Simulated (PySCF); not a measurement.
Predicted spectroscopic data

- couplings computed with B3LYP/pcJ-1 (spin–dipole term left out of most H,H and C,H couplings)
- GFN2-xTB structure
- NMR shieldings at PBE0/pcSseg-1/GIAO
- run in PySCF
- no relativistic terms, a single conformation, equivalent nuclei averaged, isolated molecule

Scale: ¹H (σ = 31.72 ppm) and ¹³C (σ = 186.93 ppm) against TMS (reference shieldings calculated alike). Multiplet labels drop J under 1 Hz and among equivalent protons, and merge close values. Unscaled 3J(H,H) run several per cent high. Splittings of carbon signals by F and P are missing where no couplings were computed. Where no couplings were computed, multiplicities follow the n + 1 count of equivalent neighbours, and m marks all less simple cases (inequivalent or close neighbours, rings, F or P nearby). Vicinal couplings that depend on rotamer populations or ring flexing (ring, CH–CH, X–H and H–F types) are those of the one conformer. Acid and N–H amide carbonyl carbons lie up to 10 ppm further downfield in solution (hydrogen bonding). Shifts are as computed. Against solution values, carbons near 30 ppm lie about +3 ppm off and those near 130 ppm about +5 ppm. Of 1211 compounds with measured shifts, 218 miss one by over three times the rms of a fit or turn the order of signals round; such compounds aren't used in these exercises. Across acyclic CH2–CH2 and CH–CH2 bonds, 3J(H,H) assumes equally populated rotamers. OH and NH positions are gas-phase values without hydrogen bonding to other molecules.

**1.** `O=CN[C@H]1C=CC1`, C5H7NO. ¹H NMR (600 MHz, computed): δ 8.20 (t, J = 1.4 Hz, 1H), 6.52 (dt, J = 3.3, 1.6 Hz, 1H), 6.26 (dt, J = 3.3, 1.6 Hz, 1H), 5.67 (ddq, J = 12.4, 4.8, 1.5 Hz, 1H), 4.51 (br, 1H), 3.21 (ddd, J = 15.6, 4.8, 1.6 Hz, 1H), 2.31 (dq, J = 15.6, 1.8 Hz, 1H). ¹³C{¹H} NMR (computed): δ 159.6 (CH), 148.8 (CH), 147.9 (CH), 48.9 (CH), 44.2 (CH2).

**2.** SMILES C[C@@H]1[SiH2]C[C@H]1F, C4H9FSi. ¹H NMR (600 MHz, computed): δ 4.79 (m, 1H), 4.49 (m, 1H), 3.98 (m, 1H), 2.23 (m, 1H), 1.87 (m, 1H), 1.74 (m, 1H), 1.35 (d, 3H). ¹³C{¹H} NMR (computed): δ 97.8 (CH), 35.1 (CH), 19.3 (CH3), 18.0 (CH2).

**3.** `InChI=1S/C3H12Si4/c1-3-7-5-4-6(7)2/h3,6-7H,1,4-5H2,2H3/t6-,7-/m1/s1`. ¹H NMR (600 MHz, computed): δ 6.49 (m, 1H), 6.29 (m, 1H), 6.17 (m, 1H), 4.90 (m, 1H), 4.84 (m, 1H), 4.16 (m, 1H), 4.14 (m, 1H), 4.04 (m, 1H), 3.95 (m, 1H), 0.41 (d, 3H). ¹³C{¹H} NMR (computed): δ 140.5, 140.3, -6.1.

**4.** `CC1=C(C#N)C=CP=C1`, C7H6NP. ¹H NMR (600 MHz, computed): δ 9.20 (m, 1H), 9.18 (m, 1H), 8.40 (m, 1H), 2.88 (s, 3H). ¹³C{¹H} NMR (computed): δ 165.0 (CH), 162.3 (CH), 152.6 (C), 144.0 (CH), 124.6 (C), 117.4 (C), 28.5 (CH3).

**5.** `N#CCCC`, C4H7N. ¹H NMR (600 MHz, computed): δ 2.24 (t, J = 7.4 Hz, 2H), 1.61 (sext, J = 7.6 Hz, 2H), 1.24 (t, J = 7.7 Hz, 3H). ¹³C{¹H} NMR (computed): δ 124.0 (C), 24.2 (CH2), 19.7 (CH2), 15.4 (CH3).

Wall times: PBE0/pcSseg-1 NMR shielding (5 runs, 12 to 19 atoms), 9.9 to 80 s each; B3LYP/pcJ-1 indirect spin-spin coupling (2 runs, 12 to 14 atoms), 25 s to 1.9 min each. They ran on one thread of Arm Neoverse V1 or Intel Xeon at 2.5 GHz (where recorded). Each time covers all that its run computed. Some hosts were shared with other jobs, which can slow a run.
